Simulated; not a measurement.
Values are calculated unless marked as measured or tabulated.
Bh+, 106 electrons, occupied as [Rn] 5f14 6d4 7s2 (the NIST ground configuration). Level of theory: scalar-relativistic Kohn-Sham, XLYP, spin-unpolarised, spherical densities, point nucleus (a radial shooting solver on a logarithmic mesh with Libxc functionals).

X-ray form factor f0, the Fourier transform of the density (f0(0) = 106):

sin(theta)/lambda (1/angstrom),f0 (electrons)
0.05,104.709
0.1,101.280
0.15,96.658
0.2,91.650
0.25,86.683
0.3,81.918
0.4,73.171
0.5,65.585
0.6,59.172
0.8,49.297
1,42.222
1.25,35.770
1.5,30.781
2,22.930

Cost: the calculation behind this took 0.25 s of wall time on one thread (processor not recorded).
